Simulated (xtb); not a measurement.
C₅H₅In, singlet, at a GFN2-xTB geometry (such geometries of metal compounds can be far from the true shape), atoms displaced at random by about 0.06 Å a coordinate; GFN2-xTB (xtb).

This input is right and runs as meant.

xtb was given this input:
```
$ xtb mol.xyz --gfn 2 --chrg 0 --uhf 0 --ohess --json

# file mol.xyz
11

In     0.66308723     0.04361641    -0.60213369
C     -0.47935060    -1.16234561     1.42545708
C     -1.41584458    -1.03627493     0.32019250
C     -1.75660399     0.40366415     0.24645536
C     -0.91627326     1.14354145     1.15945126
C     -0.17558458     0.07907472     1.87252066
H      0.00169434    -1.95820977     1.76296469
H     -1.99674652    -1.86071901    -0.15807651
H     -2.51068467     0.84444802    -0.32747232
H     -0.95695425     2.17358285     1.29236196
H      0.49690480     0.42226756     2.62375894
```

It converges to -14.47998 Eh.

Edit:
```diff
-$ xtb mol.xyz --gfn 2 --chrg 0 --uhf 0 --ohess --json
+$ xtb mol.xyz --gfn 3 --chrg 0 --uhf 0 --ohess --json
```

Q: What does the program do after this edit?

A: --gfn 3 names no method. The program accepts it and gives the same energy as the correct input, -14.47998 Eh, so here the slip does no harm.

Edit:
```diff
-$ xtb mol.xyz --gfn 2 --chrg 0 --uhf 0 --ohess --json
+$ xtb mol.xyz --gfn 2 --chrg 0 --uhf 0 --ohess --charge=0 --json
```

Q: What happens when this is run?

A: An option is misspelt. The program ignores the option; the run is otherwise unchanged.

Edit:
```diff
-$ xtb mol.xyz --gfn 2 --chrg 0 --uhf 0 --ohess --json
+$ xtb mol.xyz --gfn 2 --chrg 0 --uhf 0 --hess --json
```

Q: What happens when this is run?

A: --hess was run on a geometry that wasn't optimised. The run ends without an error, but with the wrong result: -14.45229 Eh against -14.47998 Eh for the correct input (17.38 kcal/mol). Signs: gap 4.79 eV in place of 5.03 eV; gradient norm 0.193 Eh/bohr in place of 0.000 Eh/bohr.
